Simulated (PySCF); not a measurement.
**CH6CuNS: core ionisation energies**

Cu(NH3)(SMe), CH6CuNS (singlet state).
Cartesian coordinates in Å at the PBE0-D3(BJ)/def2-SVP level; atoms count from 1:
```
atom  x, y, z in Å
Cu1    0.314   -0.736    0.367
N2     0.338   -0.780    2.329
H3    -0.597   -0.692    2.731
H4     0.903   -0.029    2.729
H5     0.727   -1.657    2.681
S6     0.314   -0.765   -1.770
C7    -0.361    0.883   -2.181
H8    -1.387    1.023   -1.807
H9    -0.392    0.972   -3.277
H10    0.266    1.703   -1.798
```

Computed, not measured: PySCF, delta-SCF UKS SCAN, pcX-2 on the ionised atom (unc-x2c-TZVPall on a metal), pcseg-1 elsewhere, spin-free X2C. These are vertical core ionisation energies against the vacuum level, from separate self-consistent calculations with and without the core hole.

Question: What binding energy does each computed site have?

Answer: 
```json
{"atom(s)": "C7", "environment": "carbon bonded to S and 3 H", "level": "C 1s", "binding energy (eV)": "290.04", "2p1/2 (eV)": "–", "count": "1"}
{"atom(s)": "N2", "environment": "nitrogen bonded to Cu and 3 H", "level": "N 1s", "binding energy (eV)": "407.78", "2p1/2 (eV)": "–", "count": "1"}
{"atom(s)": "Cu1", "environment": "copper bonded to N and S", "level": "Cu 2p3/2", "binding energy (eV)": "937.69", "2p1/2 (eV)": "958.34", "count": "1"}
{"atom(s)": "S6", "environment": "sulfur bonded to C and Cu", "level": "S 1s", "binding energy (eV)": "2474.63", "2p1/2 (eV)": "–", "count": "1"}
```

Question: Which effective nuclear charge Zeff reproduces each element's mean 1s value in the hydrogen-like formula E = 13.606 eV × Zeff²?

Answer: C (Z = 6): mean 290.0 eV, Zeff = 4.62, Z − Zeff = 1.38; N (Z = 7): mean 407.8 eV, Zeff = 5.47, Z − Zeff = 1.53; S (Z = 16): mean 2474.6 eV, Zeff = 13.49, Z − Zeff = 2.51. Means run over the listed sites, weighted by atom count.

Question: Which photon energy gives electrons from Cu 2p3/2 of Cu1 a kinetic energy of 20 eV, and what is their de Broglie wavelength?

Answer: hν = 937.69 + 20 = 957.69 eV, recoil neglected; λ = 12.264 Å/√(E/eV) = 2.74 Å.

Not every level is listed. Spin–orbit coupling isn't in the SCF: each 2p doublet comes from a relaxed spin-free hole plus a matrix of the shell (mean-field spin–orbit coupling and the ground-state 2p splitting), with 2p3/2 averaged over its two sublevels. 2p1/2 minus 2p3/2 (ligand field included): Cu 20.65 eV. Satellites of the metal's 2p lines aren't described. Isolated species at its PBE0-D3(BJ)/def2-SVP geometry, gas phase. Metal 2p energies of this one-determinant scheme are less reliable than its 1s energies.

Timing: the PySCF run behind this (10 atoms in its input) took 77 s of wall time on one thread of Intel Xeon at 2.5 GHz, with a peak memory of 0.65 GiB. The host was shared with other jobs.
